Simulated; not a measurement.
Question: Isoelectronic series with 8 electrons, all held in the configuration [He] 2s2 2p4, which need not be the ground one along the series. All-electron calculation, Dirac Kohn-Sham, LDA (Slater exchange, Perdew-Wang correlation), spin-unpolarised, spherical densities, finite nucleus; open shells fill j = l - 1/2 first; Fermi nuclear charge, rms radius of each element as measured or else 0.836 A^(1/3) + 0.57 fm. Program: a radial shooting solver on a logarithmic mesh with Libxc functionals. Total energies (hartree) and mean radii <r> (bohr) (* marks an orbital that is empty in some or all of the ions):

ion     E (hartree)  3p3/2*   3p1/2*   3s1/2*    2p3/2    2p1/2
Re67+   -10205.0829  0.1741   0.1631   0.1751  0.06825  0.06068
Bi75+   -12823.8842  0.1551   0.1427   0.1536  0.06099  0.05246
Pa83+   -15868.3595  0.1395   0.1255   0.1356  0.05501  0.04546
Bh99+   -23588.3613  0.1154  0.09764   0.1065  0.04573  0.03382
Mc107+  -28555.7070  0.1058  0.08572  0.09422  0.04205  0.02871

Estimate the row of Es91+.

Answer: E (hartree) -19417.8389; 3p3/2* 0.1264; 3p1/2* 0.1107; 3s1/2* 0.1201; 2p3/2 0.05000; 2p1/2 0.03933.

Run times: 6 timed runs behind this took 0.03 to 0.04 s of wall time each (median 0.04 s), on one thread (processor not recorded).
